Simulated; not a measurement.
Input:

Input:
```yaml
crystal:
  periodic: [false, false, false]
  atoms:
    - {symbol: Y, position_ang: [0.37535354, -0.02463110, 0.35486611]}
    - {symbol: Cl, position_ang: [1.05258520, 0.39262530, -1.95052497]}
    - {symbol: Cl, position_ang: [-1.91369039, -0.33611866, 1.13642036]}
basis:
  gaussian:
    orbitals: def2-TZVP
hamiltonian:
  xc: {name: PBE0}
magnetization: {spin_polarized: true, initial_magnetization: 1}
```

Question: What final total energy does it print?

Answer: -958.57984 Eh (PBE0/def2-TZVP). The basis has 114 functions.
